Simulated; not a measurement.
The numbers below are computed, except where a source is named.
Species: Ac XI. Configuration: [Kr] 4d10 4f14 5s2 5p5 5d10 6s2 (not the ground configuration).

Level of theory: scalar-relativistic Kohn-Sham, r2SCAN, spin-polarised, spherical densities, finite nucleus; open shells are filled with parallel spins first (spin-orbit coupling, left out, can overturn this in heavy ions); meta-GGA in the generalised Kohn-Sham scheme; Fermi nuclear charge, rms radius 5.6697 fm (a radial shooting solver on a logarithmic mesh with Libxc functionals).

Energy parts (eV):
part                       energy
total                  -698389.04
kinetic                 810000.25
electron-nucleus      -1746993.46
Hartree                 250580.45
exchange-correlation    -11976.27

Orbitals (lengths in bohr, moments of r in powers of bohr; r(max) is where P^2 peaks):
orbital  occ.  eigenvalue (eV)    r(max)       <r^4>
1s up       1        -107260.3  0.008616   2.336e-07
1s down     1        -107259.9  0.008616   2.336e-07
2s up       1        -19954.12   0.05078  0.00003248
2s down     1        -19954.02   0.05078  0.00003248
2p up       3        -16785.54   0.04302  0.00002867
2p down     3        -16785.31   0.04302  0.00002867
3s up       1        -5097.053    0.1434    0.001147
3s down     1        -5096.926    0.1434    0.001147
3p up       3        -4206.193    0.1453    0.001339
3p down     3        -4206.024    0.1454    0.001339
3d up       5        -3389.919    0.1188    0.001033
3d down     5        -3389.725    0.1188    0.001033
4s up       1        -1380.990    0.3202     0.02361
4s down     1        -1380.660    0.3203     0.02361
4p up       3        -1088.291    0.3405     0.03228
4p down     3        -1087.991    0.3405     0.03225
4d up       5        -778.0743    0.3442     0.04125
4d down     5        -777.7358    0.3443     0.04116
4f up       7        -444.9623    0.3024     0.05098
4f down     7        -444.5681    0.3024     0.05074
5s up       1        -404.3293    0.6728      0.4444
5s down     1        -402.4830    0.6722      0.4454
5p up       3        -314.7243    0.7439      0.7057
5p down     2        -312.9736    0.7441      0.7105
5d up       5        -214.7037    0.8421       1.352
5d down     5        -213.3344    0.8434       1.371
6s up       1        -158.7320     1.371       6.797
6s down     1        -158.5112     1.373       6.836

The highest occupied level is 6s down at -158.51 eV. The spin density at the nucleus is 6.247 e/bohr^3 (1s -9.671, 2s 4.263, 3s 7.274, 4s 9.574, 5s -8.774, 6s 3.580). The electron density at the nucleus is 5.309e+06 e/bohr^3 (large components only). Summed over all electrons, <r^2> = 24.40 bohr^2, which gives a Langevin (diamagnetic) susceptibility term of -19.3 x 10^-6 cm^3/mol.

Cost: the run behind this needed 0.35 s of wall time on one thread (processor not recorded).
